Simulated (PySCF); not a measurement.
## [Ra(NH3)]2+ relaxed at several levels

Computed with PySCF 2.14.0, def2-SVP on the ligands, density fitting, scalar-relativistic core potentials, no spin-orbit coupling, vacuum. Each row is relaxed at its own level from the same template. Distances are means of the shortest metal–ligand contacts, charges and spins Mulliken's; removal energies are rigid, with the ligand's formal charge and no counterpoise, so too large; for an anion taken off a cation in vacuum most of it is the attraction of opposite charges, and multiply charged cations can part far more cheaply with an electron moved from ligand to metal.

| level | basis on the metal | point group | M–NH3 (Å) | charge on M (e) | HOMO–LUMO gap (eV) | removal of one NH3 (eV) | unstable modes (below −25 cm⁻¹) |
| --- | --- | --- | --- | --- | --- | --- | --- |
| B3LYP | CRENBL with ECP78 | C3v | 2.865 | 1.81 | 7.30 | 2.11 | 0 |
| TPSS | CRENBL with ECP78 | C3v | 2.858 | 1.80 | 6.13 | 2.12 | not given |

Question: What does the calculation give for PBE0, CRENBL with ECP78?

Answer: point group: C3v, M–NH3 (Å): 2.834, charge on M (e): 1.81, HOMO–LUMO gap (eV): 8.08, removal of one NH3 (eV): 2.15, unstable modes (below −25 cm⁻¹): 0.
```xyz
5

Ra    0.0000    0.0000   -0.1883
N     0.0000    0.0000    2.6459
H     0.9291    0.0000    3.0865
H    -0.4646    0.8046    3.0865
H    -0.4645   -0.8046    3.0865
```

One start shape was tried for each, so a minimum needn't be the lowest isomer.

Time and hardware: 10 of the runs behind this (PySCF; inputs of 5 atoms) took 0.1 to 11 s of wall time each (median 5.2 s), on 2 threads of Arm Neoverse V1 or Arm Neoverse V2. The hosts were shared with other jobs, which can slow a run.
